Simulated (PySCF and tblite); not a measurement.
C7H7N, numbered as in [CH2:1]=[CH:2][c:3]1[cH:4][cH:5][cH:6][cH:7][n:8]1.

Search: ETKDG and KDG, MMFF94s, GFN2-xTB, 90 starts; geometries at PBE0-D3(BJ)/def2-SVP. Free energies are HF-D3(BJ)/6-311G** single points with GFN2-xTB rigid-rotor and vibrational terms (modes under about 100 cm⁻¹ blended into free rotors). Symmetry numbers and mirror images are counted. Conformers within 3 kcal/mol (GFN2-xTB free energy) were kept, 4 at most. GIAO shieldings: KT2/pcSseg-1. Shifts are against TMS (¹H), TMS (¹³C), NH3 (¹⁵N) at the same level; of two unlike H on one atom, a is the less shielded. Codes: tblite and PySCF.

List the conformer-averaged shifts at 298.15 K.

¹H: 8.35 (H7, 1H), 7.31 (H5, 1H), 6.92 (H1a, 1H), 6.75 (H4, 1H), 6.67 (H6, 1H), 6.42 (H2, 1H), 5.48 (H1b, 1H) ppm. ¹³C: 148.1 (C3), 143.6 (C7), 134.5 (C2), 129.9 (C5), 117.2 (C6), 117.1 (C4), 116.7 (C1) ppm. ¹⁵N: 318.5 (N8) ppm.

How do the conformers differ?

Torsions listed: C1–C2–C3–N8.
| conformer | shape | weight % |
| --- | --- | --- |
| 1 | 0° | 83.7 |
| 2 | 180° | 16.3 |

| signal | 1 | 2 | average |
| --- | --- | --- | --- |
| H1a | 7.09 | 6.04 | 6.92 |
| H1b | 5.47 | 5.52 | 5.48 |
| H2 | 6.37 | 6.69 | 6.42 |
| H4 | 6.61 | 7.44 | 6.75 |
| H5 | 7.31 | 7.32 | 7.31 |
| H6 | 6.67 | 6.65 | 6.67 |
| H7 | 8.35 | 8.34 | 8.35 |
| C1 | 117.7 | 111.8 | 116.7 |
| C2 | 133.6 | 139.2 | 134.5 |
| C3 | 147.9 | 148.8 | 148.1 |
| C4 | 118.1 | 112.2 | 117.1 |
| C5 | 130.1 | 129.0 | 129.9 |
| C6 | 117.3 | 117.1 | 117.2 |
| C7 | 143.6 | 143.9 | 143.6 |
| N8 | 315.3 | 334.7 | 318.5 |

Which signal moves most, for its nucleus, between 180 and 400 K through the change of populations alone?

H1a: 7.03 ppm at 180 K, 6.98 ppm at 230 K, 6.92 ppm at 298.15 K, 6.90 ppm at 330 K, 6.85 ppm at 400 K.

Unscaled ¹⁵N shifts at such levels can be off by tens of ppm; differences between conformers or isomers are more reliable. Shifts are unscaled: against experiment ¹³C can be off by 15 ppm or more and ¹H by 0.8 ppm.


¹⁵N shifts are against a computed isolated NH3 molecule, about 20 ppm from the liquid.

Cost: the run behind this (15 atoms in its input) needed 62 s of wall time on one thread of Arm Neoverse V1. The host was shared with other jobs, which can slow a run.
